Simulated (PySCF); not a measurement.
**J couplings in SMILES Nc1ccccc1Br, C6H6BrN**

Cartesian coordinates in Å; atom numbers follow the order of the lines, from 1:
```xyz
14

N     2.163   -0.406   -0.610
C     0.861   -0.198   -0.243
C     0.080   -1.237    0.299
C    -1.227   -1.022    0.715
C    -1.810    0.241    0.605
C    -1.062    1.285    0.069
C     0.247    1.067   -0.347
Br    1.235    2.509   -1.081
H     2.594    0.293   -1.202
H     2.454   -1.359   -0.771
H     0.528   -2.230    0.394
H    -1.798   -1.855    1.131
H    -2.837    0.414    0.930
H    -1.492    2.283   -0.035
```

Level of theory for the indirect couplings: PBE0/pcJ-1 (dyall-v2z on Br), isolated molecule, Gaussian nuclear model, structure from PBE0-D3(BJ)/def2-SVP (PySCF 2.14.0).

Non-relativistic values:
| coupling | atoms | J (Hz) |
| --- | --- | --- |
| 1J(79Br,13C) | Br8 – C7 | -142.0 |
| 2J(79Br,13C) | Br8 – C2 | -2.1 |
| 2J(79Br,13C) | Br8 – C6 | 6.2 |
| 3J(79Br,15N) | Br8 – N1 | -1.5 |
| 3J(79Br,13C) | Br8 – C3 | -0.6 |
| 3J(79Br,13C) | Br8 – C5 | 1.3 |
| 3J(79Br,1H) | Br8 – H14 | 6.8 |
| 4J(79Br,13C) | Br8 – C4 | 1.7 |
| 4J(79Br,1H) | Br8 – H9/H10 | -1.2 |
| 4J(79Br,1H) | Br8 – H11 | 3.3 |
| 4J(79Br,1H) | Br8 – H13 | 1.0 |
| 5J(79Br,1H) | Br8 – H12 | 0.7 |

Question: What do scalar relativity and two-component X2C with spin–orbit coupling give?

Answer: 
```
    coupling         atoms  scalar (Hz)  with spin–orbit (Hz)
1J(79Br,13C)      Br8 – C7       -169.4                -154.6
2J(79Br,13C)      Br8 – C2         -3.1                  -3.4
2J(79Br,13C)      Br8 – C6          5.4                   5.0
3J(79Br,15N)      Br8 – N1         -1.0                  -1.2
3J(79Br,13C)      Br8 – C3         -1.4                  -0.9
3J(79Br,13C)      Br8 – C5          0.3                   0.9
 3J(79Br,1H)     Br8 – H14          6.5                   7.2
4J(79Br,13C)      Br8 – C4          1.8                   1.8
 4J(79Br,1H)  Br8 – H9/H10         -1.2                  -1.1
 4J(79Br,1H)     Br8 – H11          3.2                   3.4
 4J(79Br,1H)     Br8 – H13          0.9                   1.0
 5J(79Br,1H)     Br8 – H12          0.8                   0.9
```

The largest listed coupling, 1J(79Br,13C), ends at 1.09 times its non-relativistic value: scalar relativity adds -27.4 Hz and spin–orbit coupling +14.8 Hz. Equivalent partners are averaged, as under fast rotation. In the static structure 4J(79Br,1H) spreads over -3.5, 1.3 Hz. Couplings to strongly quadrupolar nuclei (79Br) are seldom resolved in solution.

Cost: 3 timed runs behind this (inputs of 14 atoms) took 3.5 to 4.8 min of wall time each, on one thread of Arm Neoverse V2. The hosts were shared with other jobs.
